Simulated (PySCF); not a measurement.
**Indirect couplings**

Bonds (- single, = double, # triple, : aromatic): O1#C2 1.118 Å, C2-C3 1.409 Å, C3-B4 1.633 Å, B4-F5 1.296 Å, B4-F6 1.289 Å. C3 carries H7, H8. Formal charges: O1 +1.

Total charge +1.

Couplings: B3LYP/pcJ-1 in PySCF 2.14, geometry PBE0-D3(BJ)/def2-SVP; gas phase, one conformer, non-relativistic. Couplings are averaged over pairs made equivalent by symmetry, fast rotation or ring inversion, so a value needn't be that of the named pair in this geometry, while other rotamers aren't included; one pair stands for each set, and the list holds those of at least 0.8 Hz over up to four bonds.

Isotopes: $^{13}$C, $^{1}$H, $^{11}$B, $^{19}$F, $^{17}$O. Couplings to quadrupolar nuclei such as 17O and 33S are rarely resolved in practice.

| pair | bonds | J (Hz) |
| --- | --- | --- |
| O1, C2 | 1 | 0.9 |
| C2, C3 | 1 | ? |
| C3, B4 | 1 | ? |
| C3, H7 | 1 | 149.0 |
| B4, F5 | 1 | -117.7 |
| O1, C3 | 2 | 5.2 |
| C2, B4 | 2 | -1.7 |
| C2, H7 | 2 | ? |
| C3, F5 | 2 | 38.2 |
| B4, H7 | 2 | ? |
| F5, F6 | 2 | -227.3 |
| H7, H8 | 2 | -22.7 |
| O1, B4 | 3 | ? |
| O1, H7 | 3 | -2.7 |
| C2, F5 | 3 | 3.1 |
| F5, H7 | 3 | 0.8 |
| O1, F5 | 4 | 1.2 |

Question: Estimate the withheld couplings, with signs.

Answer: 
- $^{1}J$(C2,C3) = 60.4 Hz (bond length 1.409 Å)
- $^{1}J$(C3,B4) = 69.0 Hz (bond length 1.633 Å)
- $^{2}J$(C2,H7) = -8.6 Hz (angle at C3 108°)
- $^{2}J$(B4,H7) = -9.5 Hz (angle at C3 110°)
- $^{3}J$(O1,B4) = -1.1 Hz

The B3LYP/pcJ-1 indirect spin-spin coupling run behind this (8 atoms in its input) took 21 s of wall time on one thread (processor not recorded).
